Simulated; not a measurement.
In(F)(Cl)2(OH2) (Cl2FH2InO), SMILES O.[F][In]([Cl])[Cl] (of its parts, which are bonded in the computed structure), neutral, multiplicity 1.

Geometry optimised at PBE0-D3(BJ)/def2-SVP. The structure was generated by enumeration; whether it is a known compound was not checked. The def2 effective core potentials stand for the cores of In; spin–orbit coupling is left out.

Two levels are set side by side: PBE/def2-SVPD and CAM-B3LYP/def2-SVPD. Energy differences of separate SCF runs at the same geometry; the states with an electron removed or added have multiplicity 2 and 2. Differences are taken from unrounded values.

```json
[
 {"quantity": "vertical ionisation energy (eV)", "CAM-B3LYP": "11.68", "PBE": "10.85", "PBE minus CAM-B3LYP": "-0.83"},
 {"quantity": "vertical electron affinity (eV)", "CAM-B3LYP": "0.93", "PBE": "1.07", "PBE minus CAM-B3LYP": "0.14"},
 {"quantity": "vertical singlet–triplet gap (eV)", "CAM-B3LYP": "5.36", "PBE": "4.58", "PBE minus CAM-B3LYP": "-0.78"}
]
```
